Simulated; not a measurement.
Results of a calculation; reference values are marked as such.
All-electron atom: the radon ion Rn2+ in [Hg] 6p4. Code: a radial shooting solver on a logarithmic mesh with Libxc functionals. Model: Dirac Kohn-Sham, PBE, spin-unpolarised, spherical densities, point nucleus; open shells fill j = l - 1/2 first.

Unscreened Slater integrals over Kohn-Sham orbitals (hartree). Large and small components are both included.

F0(6p3/2,6p3/2): 0.38701
F2(6p3/2,6p3/2): 0.21190
F0(6p3/2,6p1/2): 0.40716
G2(6p3/2,6p1/2): 0.21437
F0(6p3/2,6s1/2): 0.42880
G1(6p3/2,6s1/2): 0.25570
F0(6p3/2,5d5/2): 0.47485
F2(6p3/2,5d5/2): 0.15119
G1(6p3/2,5d5/2): 0.049144
G3(6p3/2,5d5/2): 0.044916
F0(6p1/2,6p1/2): 0.43237
F0(6p1/2,6s1/2): 0.46026
G1(6p1/2,6s1/2): 0.31186
F0(6p1/2,5d5/2): 0.52267
G3(6p1/2,5d5/2): 0.067665
F0(6s1/2,6s1/2): 0.49625
F0(6s1/2,5d5/2): 0.58430
G2(6s1/2,5d5/2): 0.11579
F0(5d5/2,5d5/2): 0.82698
F2(5d5/2,5d5/2): 0.43650
F4(5d5/2,5d5/2): 0.29448

Timing: the calculation behind this took 0.26 s (wall time) on one thread of Arm Neoverse N1. The host was shared, so the time is rough.
